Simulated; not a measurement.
Relaxation of C2H10AlBSSi (16 atoms, charge 0, multiplicity 1), to a largest force component of 0.015 eV/Å in at most 40 steps.

Computed with RKS r2SCAN-D4/6-31G* in the program.

```xyz
16
Properties=species:S:1:pos:R:3:forces:R:3
B 0.947 -3.072 -0.227 0.26 1.45 -0.83
Al 0.506 -1.309 0.830 -0.14 0.69 0.78
C 0.849 0.482 -0.005 1.26 -0.70 0.86
Si 0.086 0.674 -1.646 0.94 -1.74 -1.50
S 0.553 1.870 1.134 -0.36 0.37 0.46
C -1.271 1.783 1.245 -0.18 0.65 0.66
H 0.702 -4.082 0.243 -0.16 -1.64 0.33
H 1.376 -2.935 -1.339 0.09 -0.49 -0.01
H -0.094 -1.380 2.346 0.09 0.16 -0.37
H 1.973 0.486 -0.180 -0.90 -0.02 0.12
H 0.396 1.946 -2.229 0.00 1.11 -0.50
H -1.342 0.410 -1.598 -0.79 0.00 -0.04
H 0.708 -0.413 -2.623 -0.57 0.83 0.82
H -1.647 2.425 2.095 0.59 -0.44 -0.84
H -1.727 2.124 0.310 -0.12 0.03 0.06
H -1.600 0.765 1.463 0.01 -0.27 0.00
```

Q: Where does it end, and by what steps?

A: The run ended unconverged. After 39 steps the energy has fallen by 0.954 eV; H8 moved furthest, 2.82 Å. Joined: Al2–S5.

```tsv
step	energy less start (eV)	largest force component (eV/Å)	accepted
0	0.0000	1.738	yes
2	-0.3523	0.387	yes
4	-0.3798	0.084	yes
6	-0.3850	0.039	yes
8	-0.3960	0.178	yes
10	-0.3761	0.995	no
12	-0.4411	0.233	yes
14	-0.4846	0.544	yes
16	-0.5309	0.533	no
18	-0.5552	0.168	yes
20	-0.5732	0.404	yes
22	-0.5991	0.225	yes
24	-0.6133	0.137	yes
26	-0.6601	0.238	yes
28	-0.7705	0.471	yes
30	-0.8932	0.411	yes
32	-0.9281	0.284	yes
34	-0.9256	0.403	no
36	-0.9523	0.029	yes
38	-0.9522	0.142	no
39	-0.9541	0.045	yes
```

```xyz
16
Properties=species:S:1:pos:R:3
B 1.549 -2.998 0.646
Al 0.082 -1.489 0.381
C 0.624 0.119 -0.672
Si -0.496 1.015 -1.866
S 0.814 0.748 1.068
C -0.754 1.617 1.392
H 1.422 -4.123 0.234
H 2.600 -2.795 1.198
H -1.473 -1.512 0.758
H 1.643 0.080 -1.074
H -0.161 2.461 -2.052
H -1.923 0.939 -1.450
H -0.345 0.331 -3.181
H -0.753 1.869 2.457
H -0.802 2.538 0.804
H -1.611 0.975 1.174
```

The run took 5.2 min on 2 threads of Arm Neoverse V1 (shared host), peak memory 0.22 GiB.
